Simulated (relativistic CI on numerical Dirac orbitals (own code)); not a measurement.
## Mt²⁰⁺: q coefficients and field-shift factors

Method of calculation: Dirac-Coulomb-Breit CI, KLI orbitals optimised for each configuration, derivatives by finite differences, unscaled Slater integrals, QED left out (own radial code, finite nucleus).

Configuration list (outside the closed core [Xe] 4f14 5d10): 5f8 6s2 6p, 5f10 6s. The list is cut by size and lacks configurations that can hold low levels.

With x = (α/α₀)² − 1 an excitation energy changes as ω = ω₀ + qx; K = 2q/ω₀ is the relative enhancement. Terms are leading LS components, so labels can repeat. The field-shift factor is F = δν/δ⟨r²⟩ for the transition from the lowest level.

Lowest level 5f8 6s2 6p 6F°_11/2.

```tsv
Level	ω₀ (cm⁻¹)	q (cm⁻¹)	K	F (GHz/fm²)
5f8 6s2 6p 4D°_7/2	8547.2	-3343	-0.782	-4.98
5f8 6s2 6p 6G°_13/2	8644.5	5828	1.35	-12.6
5f8 6s2 6p 4F°_9/2	14470.0	-301.6	-0.0417	-10.2
5f8 6s2 6p 4P°_3/2	24450.0	3683	0.301	-0.111
5f8 6s2 6p 8F°_9/2	25052.1	30920	2.47	26.9
5f8 6s2 6p 6F°_5/2	27656.3	6817	0.493	1.66
5f8 6s2 6p 6G°_11/2	33495.7	22080	1.32	18.3
5f8 6s2 6p 6D°_5/2	35342.7	31060	1.76	16.3
5f8 6s2 6p 6F°_1/2	39096.9	24280	1.24	22.6
5f8 6s2 6p 8G°_7/2	39820.0	29490	1.48	21
5f8 6s2 6p 4L°_13/2	44295.6	21080	0.952	13.2
5f8 6s2 6p 6F°_11/2	46495.0	39920	1.72	4.6
5f8 6s2 6p 6F°_3/2	47997.2	37580	1.57	20.7
5f8 6s2 6p 6D°_1/2	49209.4	38380	1.56	7.22
5f8 6s2 6p 4I°_9/2	53667.7	23240	0.866	19.3
5f8 6s2 6p 4G°_7/2	54828.5	35860	1.31	15
5f8 6s2 6p 4I°_15/2	57382.9	22760	0.793	22.9
5f8 6s2 6p 4L°_19/2	58889.2	27570	0.936	19.6
5f8 6s2 6p 4M°_21/2	59258.0	26780	0.904	19.2
5f8 6s2 6p 4H°_13/2	61261.8	32090	1.05	10.8
5f8 6s2 6p 4K°_17/2	62773.1	25290	0.806	25.5
5f8 6s2 6p 4I°_11/2	63027.8	29360	0.932	24.9
5f8 6s2 6p 6D°_7/2	63742.3	53120	1.67	45.9
```

At this charge energies of transitions that change n are usually good to better than 1 %, and those within a shell (Δn = 0) to a few per cent. Terms inside the open d or f shell come out 10 to 20 % too wide with unscaled integrals.
